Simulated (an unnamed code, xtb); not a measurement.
Species: AlH, charge 0, multiplicity 3. SMILES: [AlH]

Atoms: Al1, H2. Bonds: Al1-H2.

Optimised bond lengths (Å) and angles (degrees) at several levels: GFN1-xTB with xtb; GFN2-xTB with xtb; r2SCAN/def2-TZVP with the unnamed code; wB97X-V/def2-TZVP with the unnamed code; MP2/def2-TZVP with the unnamed code.

```csv
coordinate,GFN1-xTB,GFN2-xTB,r2SCAN/def2-TZVP,wB97X-V/def2-TZVP,MP2/def2-TZVP
Al1-H2,___,1.538,1.602,1.599,1.586
```

**Question.** Complete the blanks.

**Answer.** 
- Al1-H2, GFN1-xTB: 1.668
